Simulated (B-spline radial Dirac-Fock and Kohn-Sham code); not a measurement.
Conversion-electron coefficients: Np, 54.7 keV

Z = 93 (neptunium), transition energy 54.7 keV. The computed values come from a radial atomic solver: a Dirac-Hartree-Slater potential of the neutral atom with a Latter tail (no hole, which puts coefficients of high multipoles low close above an edge), finite nucleus with surface currents. The K shell is not open to conversion at this energy. Subshells that would emit electrons below 1 keV are left out.

```tsv
subshell	electron energy (keV)	E2	E5	M3	M4	M5
L1	32.27	3.72	22700	7190	71800	665000
L2	33.10	103	1.20e+06	581	6640	71600
L3	37.09	83.8	943000	28300	920000	1.90e+07
M1	48.96	1.15	17000	2780	42300	621000
M2	49.33	27.6	762000	259	4190	65200
M3	50.27	23.7	434000	9370	388000	1.09e+07
M4	50.85	0.374	1.17e+06	136	6740	235000
M5	51.04	0.225	1.03e+06	179	55800	4.15e+06
N1	53.20	0.339	6290	850	14100	227000
N2	53.37	7.59	254000	79.4	1390	23400
N3	53.62	6.51	134000	2670	117000	3.52e+06
N4	53.88	0.112	393000	43.9	2280	83500
N5	53.93	0.0646	345000	56.7	18100	1.41e+06
N6	54.29	0.00111	6040	0.175	44.3	4210
N7	54.30	0.00121	7980	0.00739	26.1	14700
total		262	7.00e+06	53600	1.69e+06	4.25e+07
```

Question: For a pure E2 transition, what fraction of decays emits a photon?

Answer: 1/(1 + α) = 0.00380 with the total α = 262; the total includes the outer subshells that are not listed.
